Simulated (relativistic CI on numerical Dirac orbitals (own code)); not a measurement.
Radial parameters of Mt52+

These numbers are calculated, not measured: Dirac-Coulomb-Breit CI, separate exchange-only KLI orbitals for each configuration, model QED, unscaled Slater integrals (own radial code, finite nucleus).

Slater integrals F^k, G^k are unscaled and averaged over j, outside the closed core [Ar] 3d10; ζ comes from projecting the Hamiltonian with its Breit term on Σ l·s of the shell.

- 4s2.4p6.4d10.4f11: F^2(4f,4f) = 430030, F^4(4f,4f) = 281560, F^6(4f,4f) = 206320, ζ(4f) = 77539 cm⁻¹; <r>(4f) = 0.2464, <r^2>(4f) = 0.06912 (bohr units).
- 4s2.4p6.4d9.4f12: ζ(4d) = 368720, F^2(4f,4f) = 429500, F^4(4f,4f) = 281180, F^6(4f,4f) = 206030, F^2(4d,4f) = 379820, F^4(4d,4f) = 246300, G^1(4d,4f) = 384690, G^3(4d,4f) = 266100, G^5(4d,4f) = 195730, ζ(4f) = 77118 cm⁻¹; <r>(4d) = 0.2642, <r^2>(4d) = 0.08009, <r>(4f) = 0.2466, <r^2>(4f) = 0.06927 (bohr units).
- 4s2.4p6.4d10.4f10.5s: F^2(4f,4f) = 432350, F^4(4f,4f) = 283170, F^6(4f,4f) = 207530, ζ(4f) = 78501, G^3(4f,5s) = 61953 cm⁻¹; <r>(4f) = 0.2453, <r^2>(4f) = 0.06847, <r>(5s) = 0.4272, <r^2>(5s) = 0.2041 (bohr units).

Averages of the first 10 configurations, taken without configuration mixing, which lowers the lowest level and can move excited configurations by several eV; other configurations of the list can lie among them:

```csv
Configuration,Parity,States,Average energy above the lowest level (eV)
4s2.4p6.4d10.4f11,odd,364,54.9
4s2.4p6.4d9.4f12,even,910,576.3
4s2.4p6.4d10.4f10.5s,even,2002,517.6
4s2.4p6.4d8.4f13,odd,630,1101.8
4s2.4p6.4d10.4f9.5s2,odd,2002,997.6
4s2.4p5.4d10.4f12,odd,546,1227.1
4s2.4p6.4d10.4f10.5p,odd,6006,793.5
4s2.4p6.4d10.4f10.5d,even,10010,1066.3
4s2.4p4.4d10.4f13,odd,210,2400.5
4s.4p6.4d10.4f12,even,182,1907.1
```

Timing: the calculation behind this took 1.8 s on one thread (processor not recorded).
